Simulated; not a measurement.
Reactions of `[SiH3]O[CH2][SnH3]`.

Gas-phase electronic energies from the program, PBE0-D4/def2-TZVP geometries. CBS: MP2 limit from def2 TZ/QZ plus the TZ coupled-cluster correction, frozen cores. This one scheme is used for every species, atoms too. For atomizations the MP2-based limit and the directly extrapolated one differ by several kJ/mol either way, and by 10 to 25 for some Ge, Se and Sn compounds, so smaller differences from it don't rank the levels. Functionals use def2-TZVPP. Open shells (•) are unrestricted, without spin–orbit coupling. Spin–orbit coupling would lower the free atoms: a little for C, O, Si; strongly for Sn. Elements past krypton have def2 core potentials. Bonds to Ge, I, Sn are less sure, by a few kJ/mol each and by 10 to 20 or more in all where they break to atoms, as the def2 sets lack core-valence functions. Scalar relativity is left out up to krypton. Each species was taken in one conformer, which may not be the lowest.

```csv
reaction,CCSD(T)/CBS(def2) (eV)
`[SiH3]O[CH2][SnH3]` + `C#CN` → `C#C[NH][SnH3]` + `CO[SiH3]`,-0.43
`[SiH3]O[CH2][SnH3]` → `O[SiH2][CH2][SnH3]`,-1.37
`[SiH3]O[CH2][SnH3]` + `[OH][GeH2][F]` → `[F][GeH2][O][SiH3]` + `O[CH2][SnH3]`,?
`[SiH3]O[CH2][SnH3]` + `[OH][GeH3]` → `[OH][GeH2][SnH3]` + `CO[SiH3]`,-0.78
`[SiH3]O[CH2][SnH3]` + HI → `[SiH3]OCI` + `[SnH4]`,0.02
`[SiH3]O[CH2][SnH3]` → C• + 8 H• + O• + Si• + Sn•,38.48
`[SiH3]O[CH2][SnH3]` + `N=C=O` → `O=C=[N][SnH3]` + `CO[SiH3]`,?
`[SiH3]O[CH2][SnH3]` + H–F → `FCO[SiH3]` + `[SnH4]`,0.22
`[SiH3]O[CH2][SnH3]` → `[CH2]` (triplet) + `[SiH3][O][SnH3]`,3.21
`[SiH3]O[CH2][SnH3]` + silanol → `[SiH3][O][SnH3]` + `CO[SiH3]`,?
```

Fill in the missing values. (Best estimate.)

The program gave: `[SiH3]O[CH2][SnH3]` + `[OH][GeH2][F]` → `[F][GeH2][O][SiH3]` + `O[CH2][SnH3]`: -0.12 eV; `[SiH3]O[CH2][SnH3]` + `N=C=O` → `O=C=[N][SnH3]` + `CO[SiH3]`: -0.85 eV; `[SiH3]O[CH2][SnH3]` + silanol → `[SiH3][O][SnH3]` + `CO[SiH3]`: -0.73 eV.

Largest T1 diagnostic: 0.018, for `N=C=O`.

Wall times of runs on species here (2 to 12 atoms): PBE0-D4/def2-TZVPP single point (20 runs), 0.15 to 3.7 s each on 2 to 4 threads; PBE0-D4/def2-TZVP relaxation (20 runs), 0.76 to 87 s each on 2 to 4 threads; CCSD(T)/def2-TZVPP single point (20 runs), 0.25 s to 2.7 min each on 2 to 4 threads, plus one NVIDIA H100 GPU for one of the runs; PBE0-D4/def2-TZVP vibrational analysis (18 runs), 1.2 s to 2.9 min each on 2 to 4 threads. They ran on various AMD EPYC, Arm Neoverse and Intel Xeon processors (where recorded). Some hosts and some GPUs were shared, so the times are rough. The program was a development build.
